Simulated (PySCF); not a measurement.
A mixed set of molecules.

All values: CAM-B3LYP/def2-SVPD (PySCF) at GFN2-xTB geometries, gas phase, one conformer each. Core orbitals are frozen in the response; Δα² is half the sum of the squared differences of the principal polarisabilities.

Question: Rank by mean static polarisability, highest first.
A. `CCOCC`
B. `C#CCC(F)F`
C. `CC(=S)[SiH2]O[SiH3]`
D. `C#C[C@@H](C#N)C(=O)O[SiH3]`
E. `N#C[Si@H]1C=C(OC=O)C1`

Answer: C (14.75 Å³), E (13.44 Å³), D (12.99 Å³), A (8.46 Å³), B (7.09 Å³).

Question: Rank by HOMO energy, highest first.
A. `C#C[C@@H](C#N)C(=O)O[SiH3]`
B. `N#C[Si@H]1C=C(OC=O)C1`
C. `CC(=S)[SiH2]O[SiH3]`
D. `C#CCC(F)F`
E. `C#C[Si@H](O)C1=CC=NO1`
F. `CCCOC`

Answer: C (-7.66 eV), F (-8.86 eV), E (-9.13 eV), B (-9.38 eV), D (-9.69 eV), A (-9.95 eV).

Question: Rank by polarisability anisotropy Δα, highest first.
A. `[CH:1]#[C:2][Si@H:3]([OH:4])[c:5]1[cH:6][cH:7][n:8][o:9]1` with C2–Si3–O4–H -75°, C2–Si3–C5–C6 -67°
B. `[CH:1]#[C:2][C@@H:3]([C:4]#[N:5])[C:6](=[O:7])[O:8][SiH3:9]` with C2–C3–C6–O7 112°, C3–C6–O8–Si9 -179°
C. `[CH:1]#[C:2][CH2:3][CH:4]([F:5])[F:6]` with C2–C3–C4–F5 170°
D. `[CH3:1][CH2:2][O:3][CH2:4][CH3:5]` with C1–C2–O3–C4 180°, C2–O3–C4–C5 180°
E. `[N:1]#[C:2][Si@H:3]1[CH:4]=[C:5]([O:6][CH:7]=[O:8])[CH2:9]1` with C4–C5–O6–C7 -3°, C5–O6–C7–O8 -1°
F. `[CH3:1][C:2](=[S:3])[SiH2:4][O:5][SiH3:6]` with C1–C2–Si4–O5 -12°, C2–Si4–O5–Si6 180°

Answer: E (6.27 Å³), F (5.91 Å³), A (4.66 Å³), C (3.45 Å³), D (2.22 Å³), B (1.96 Å³).

All values together:

| SMILES | formula | μ (D) | HOMO (eV) | LUMO (eV) | α (Å³) | Δα (Å³) | electrons | α per electron (Å³) |
| --- | --- | --- | --- | --- | --- | --- | --- | --- |
| CCCOC | C4H10O | 1.19 | -8.86 | 1.43 | 8.39 | 2.34 | 42 | 0.200 |
| C#C[C@](F)(C=C)[SiH2]O | C5H7FOSi | 0.88 | -8.82 | 0.51 | 12.97 | 4.75 | 68 | 0.191 |
| C#C[C@@H](C#N)C(=O)O[SiH3] | C5H5NO2Si | 3.03 | -9.95 | 0.15 | 12.99 | 1.96 | 72 | 0.180 |
| CCOCC | C4H10O | 1.18 | -8.82 | 1.46 | 8.46 | 2.22 | 42 | 0.201 |
| C#CCC(F)F | C4H4F2 | 1.99 | -9.69 | 1.25 | 7.09 | 3.45 | 46 | 0.154 |
| CC(=S)[SiH2]O[SiH3] | C2H8OSSi2 | 2.78 | -7.66 | -1.29 | 14.75 | 5.91 | 72 | 0.205 |
| C#C[C@@H](F)CF | C4H4F2 | 2.56 | -9.95 | 1.00 | 7.10 | 3.43 | 46 | 0.154 |
| C#C[Si@H](O)c1ccno1 | C5H5NO2Si | 2.73 | -9.13 | 0.10 | 13.31 | 4.66 | 72 | 0.185 |
| N#C[Si@H]1C=C(OC=O)C1 | C5H5NO2Si | 4.03 | -9.38 | -0.15 | 13.44 | 6.27 | 72 | 0.187 |

Conformers: `[CH3:1][CH2:2][CH2:3][O:4][CH3:5]` with C1–C2–C3–O4 180°, C2–C3–O4–C5 180°; `[CH:1]#[C:2][C@:3]([F:4])([CH:5]=[CH2:6])[SiH2:7][OH:8]` with C2–C3–C5–C6 133°, C2–C3–Si7–O8 -175°, C3–Si7–O8–H 40°; `[CH:1]#[C:2][C@@H:3]([C:4]#[N:5])[C:6](=[O:7])[O:8][SiH3:9]` with C2–C3–C6–O7 112°, C3–C6–O8–Si9 -179°; `[CH3:1][CH2:2][O:3][CH2:4][CH3:5]` with C1–C2–O3–C4 180°, C2–O3–C4–C5 180°; `[CH:1]#[C:2][CH2:3][CH:4]([F:5])[F:6]` with C2–C3–C4–F5 170°; `[CH3:1][C:2](=[S:3])[SiH2:4][O:5][SiH3:6]` with C1–C2–Si4–O5 -12°, C2–Si4–O5–Si6 180°; `[CH:1]#[C:2][C@@H:3]([F:4])[CH2:5][F:6]` with C2–C3–C5–F6 155°; `[CH:1]#[C:2][Si@H:3]([OH:4])[c:5]1[cH:6][cH:7][n:8][o:9]1` with C2–Si3–O4–H -75°, C2–Si3–C5–C6 -67°; `[N:1]#[C:2][Si@H:3]1[CH:4]=[C:5]([O:6][CH:7]=[O:8])[CH2:9]1` with C4–C5–O6–C7 -3°, C5–O6–C7–O8 -1°.

Question: How closely does the mean polarisability follow the number of electrons in this set?

Answer: The correlation coefficient is 0.96; α per electron runs from 0.154 to 0.205 Å³.

Timing: 9 timed runs behind this (TDDFT CAM-B3LYP/def2-SVPD; inputs of 10 to 15 atoms) took 20 s to 1.8 min of wall time each (median 45 s), on one thread of various Arm Neoverse and Intel Xeon processors (where recorded). Some hosts were shared with other jobs, which can slow a run.
